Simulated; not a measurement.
Geometry (Å), basis def2-TZVPD:
```xyz
2

Cs     0.00000     0.00000    -1.77066
I      0.00000     0.00000     1.83748
```

Output of a run of the program:

```
Functional definition: B97M-V
integrals: 0.07 GiB planned
723 factors; their error is unknown
mean field: 0.61 GiB planned
mean field evaluation 1: about -8646.0460 eV, gradient 2.5e1 eV
mean field evaluation 2: about -8642.7850 eV, gradient 3.5e1 eV
mean field evaluation 4: about -8652.2855 eV, gradient 3.5e0 eV
mean field evaluation 8: about -8652.3552 eV, gradient 1.3e-1 eV
mean field evaluation 16: about -8652.3466 eV, gradient 1.1e-3 eV
mean field evaluation 32: about -8651.4413 eV, gradient 1.5e0 eV
mean field -8652.34659014 eV, -317.9678724165 hartree, gradient 2.6e-5 eV, S^2 0.752232; 4 other end points of the search recorded, 0 dependent functions left out
the calculation of the forces begins
reference -8652.34666054 eV, -317.9678750037 hartree; 18, 17 occupied and 73, 74 virtual orbitals, 723 factors
Total energy: -8652.34666054 eV, -317.9678750037 hartree
Atom 0 at    -0.000000    -0.000000    -1.770658 Å, force    -0.000000    -0.000000    -0.000019 eV/Å
Atom 1 at     0.000000     0.000000     1.837475 Å, force    -0.000000     0.000000     0.000019 eV/Å
Dipole moment:    -0.000000     0.000000    -0.065201 e Å
```

**Question.** Write an input that produces this run.

**Answer.** Several could match; the one computed here: 
Input:
```yaml
crystal:
  periodic: [false, false, false]
  atoms:
    - {symbol: Cs, position_ang: [-0.00000000, -0.00000000, -1.77065809]}
    - {symbol: I, position_ang: [0.00000000, 0.00000000, 1.83747538]}
basis:
  gaussian:
    orbitals: def2-TZVPD
hamiltonian:
  xc: {name: B97M-V}
total_charge: -1
magnetization: {spin_polarized: true, initial_magnetization: 1}
output: {forces: true}
```
